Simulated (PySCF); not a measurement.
C₄H₉, doublet, at a GFN2-xTB geometry; PySCF with B3LYP/6-31G, IEF-PCM(water).

A correct input:

The PySCF input:
```python
from pyscf import gto, scf, dft, solvent

mol = gto.M(
    atom='''
C     0.000233   -0.000387    0.115316
C    -0.001963    1.478902   -0.016333
C     1.282761   -0.737245   -0.017130
C    -1.281036   -0.741762   -0.001923
H     0.005337    1.792035   -1.069507
H    -0.892102    1.910426    0.440060
H     0.880403    1.913912    0.452315
H     1.561752   -0.879420   -1.070313
H     2.097549   -0.191163    0.457676
H     1.213157   -1.727075    0.432463
H    -1.567902   -0.892161   -1.051871
H    -1.204589   -1.728453    0.453674
H    -2.093569   -0.195149    0.475924
''',
    basis='6-31g',
    charge=0,
    spin=1,
    verbose=4,
)

mf = dft.UKS(mol)
mf.xc = 'b3lyp'
mf = mf.PCM()
mf.with_solvent.method = 'IEF-PCM'
mf.with_solvent.eps = 78.3553
mf.kernel()
```

It converges to -157.76195 Eh.

Edit:
```diff
 mf.with_solvent.method = 'IEF-PCM'
-mf.with_solvent.eps = 78.3553
+mf.with_solvent.eps = 1.78
 mf.kernel()
```

What happens when this is run?

The optical dielectric constant of water was typed for the static one. The run ends without an error, but with the wrong result: -157.76131 Eh against -157.76195 Eh for the correct input (0.396 kcal/mol).

Edit:
```diff
 mf = mf.PCM()
-mf.with_solvent.method = 'IEF-PCM'
+mf.with_solvent.method = 'IEFPCM-SMD'
 mf.with_solvent.eps = 78.3553
```

Predict the outcome of the edited job.

The model's name is misspelt. The program stops before any SCF cycle: `RuntimeError: Unknown implicit solvent model: IEFPCM-SMD`.

Edit:
```diff
 mf.xc = 'b3lyp'
-mf = mf.PCM()
-mf.with_solvent.method = 'IEF-PCM'
-mf.with_solvent.eps = 78.3553
+mf.PCM()
 mf.kernel()
```

Predict the outcome of the edited job.

mf.PCM() returns a new object, which wasn't kept. The run ends without an error, but with the wrong result: -157.76102 Eh against -157.76195 Eh for the correct input (0.578 kcal/mol).
